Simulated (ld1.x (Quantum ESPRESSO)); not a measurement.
# Tm (Z = 69): ultrasoft pseudisation with PBEsol, scalar-relativistic reference atom.

Tm, ultrasoft, made with ld1.x (Quantum ESPRESSO) 7.5 (PBEsol, scalar-relativistic). Core [Kr] 4d10, reference 4f13 5s2 5p6 5d0.5 6s1.5 6p0. Waves: 5s (bound): rcut 1.60, rcutus 1.70 bohr; 6s (bound): rcut 1.60, rcutus 1.70 bohr; 5p (bound): rcut 2.05, rcutus 2.50 bohr; 6p (bound, empty): rcut 2.05, rcutus 2.50 bohr; 5d (bound): rcut 1.80, rcutus 2.05 bohr; 5d channel at 0.25 Ry: rcut 1.80, rcutus 2.05 bohr; 4f (bound): rcut 0.90, rcutus 1.05 bohr; 4f channel at 0.35 Ry: rcut 0.90, rcutus 1.05 bohr. Local part: all-electron potential smoothed inside 1.00 bohr (lloc = -2). Core correction: none. Augmentation charge: PSQ, inside the norm-conserving radii.

All-electron outer shells of the reference configuration (PBEsol, scalar-relativistic, ld1.x):

```json
{"shell": "4p", "level (eV)": "-325.74", "outermost node (bohr)": "0.26", "outermost maximum (bohr)": "0.49"}
{"shell": "4d", "level (eV)": "-171.24", "outermost node (bohr)": "0.24", "outermost maximum (bohr)": "0.50"}
{"shell": "5s", "level (eV)": "-53.13", "outermost node (bohr)": "0.59", "outermost maximum (bohr)": "1.10"}
{"shell": "5p", "level (eV)": "-26.67", "outermost node (bohr)": "0.63", "outermost maximum (bohr)": "1.26"}
{"shell": "6s", "level (eV)": "-3.85", "outermost node (bohr)": "1.49", "outermost maximum (bohr)": "3.33"}
{"shell": "4f", "level (eV)": "-2.88", "outermost node (bohr)": "–", "outermost maximum (bohr)": "0.50"}
{"shell": "6p", "level (eV)": "-1.13", "outermost node (bohr)": "1.84", "outermost maximum (bohr)": "4.73"}
{"shell": "5d", "level (eV)": "-0.74", "outermost node (bohr)": "0.72", "outermost maximum (bohr)": "2.15"}
```

What the tests gave:

```json
{"Configuration tests": "test run stopped at test 1 of 7 (negative norm?)", "Lowest eigenvalue of the overlap operator": "-0.51 (p channel); it is negative, so in a basis up to 400 Ry S is not positive definite and the file is unfit for use", "Density cutoff estimated by the generator": "728 Ry"}
```

The ghost test of this file was not conclusive. Its overlap operator is not positive definite in a basis up to 400 Ry (lowest eigenvalue p -0.51), so the file is unfit for use: the generalised eigenproblem breaks down once the basis is large enough, and its test numbers describe a broken file.

Generation and tests took about 1.8 s on one core of a shared server CPU.
